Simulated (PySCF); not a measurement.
# Simulated characterisation data

Theoretical values (PySCF 2.14.0 with density-fitted response routines): geometry from GFN2-xTB, GIAO PBE0/pcSseg-1 shieldings. Single conformer, in vacuum, rapidly exchanging positions averaged, non-relativistic Hamiltonian.

References, each an isolated molecule treated in the same way: ¹H and ¹³C against TMS. Splittings of carbon signals by F and P are missing where no couplings were computed. Where no couplings were computed, multiplicities follow the n + 1 count of equivalent neighbours, and m marks all less simple cases (inequivalent or close neighbours, rings, F or P nearby). Shifts are as computed. Against solution values, carbons near 30 ppm lie about +3 ppm off and those near 130 ppm about +5 ppm. Of 1211 compounds with measured shifts, 218 miss one by over three times the rms of a fit or turn the order of signals round; such compounds aren't used in these exercises. OH and NH positions are gas-phase values without hydrogen bonding to other molecules.

Compound 1 (C6H7FO2). ¹H NMR (500 MHz, computed): δ 7.63 (m, 1H), 6.03 (m, 1H), 5.76 (m, 1H), 5.67 (m, 1H), 3.79 (s, 3H). ¹³C{¹H} NMR (computed): δ 160.9, 148.8, 140.4, 130.7, 125.5, 56.3. Structure: `C=C/C=C(/OC)C(=O)F`.

Compound 2 (C8H12NP). ¹H NMR (500 MHz, computed): δ 10.72 (m, 1H), 9.64 (m, 1H), 8.04 (m, 1H), 1.41 (s, 9H). ¹³C{¹H} NMR (computed): δ 191.3 (CH), 174.3 (CH), 172.6 (C), 127.2 (CH), 41.4 (C), 32.3 (CH3). Structure: `c1cc(C(C)(C)C)ncp1`.

Compound 3 (C8H12NP). ¹H NMR (500 MHz, computed): δ 9.09 (m, 1H), 8.91 (m, 1H), 2.87 (s, 3H), 2.83 (m, 1H), 1.53 (d, 6H). ¹³C{¹H} NMR (computed): δ 182.2, 163.6, 155.6, 155.2, 41.3, 32.5, 30.1. Structure: SMILES Cc1cpc(C(C)C)cn1.

Compound 4 (C5H12OSi). ¹H NMR (500 MHz, computed): δ 5.29 (m, 1H), 1.87 (m, 1H), 1.77 (m, 2H), 1.50 (br s, 1H), 1.33 (m, 2H), 1.13 (m, 2H), 0.92 (t, 3H). ¹³C{¹H} NMR (computed): δ 38.7, 33.0, 31.6, 15.1. Structure: `O[Si@H]1C[C@H](CC)C1`.

Cost: 4 timed runs behind this (PBE0/pcSseg-1 NMR shielding; inputs of 16 to 22 atoms) took 28 s to 3.5 min of wall time each, on one thread of Arm Neoverse N1 or Arm Neoverse V1 (where recorded). Some hosts were shared with other jobs.
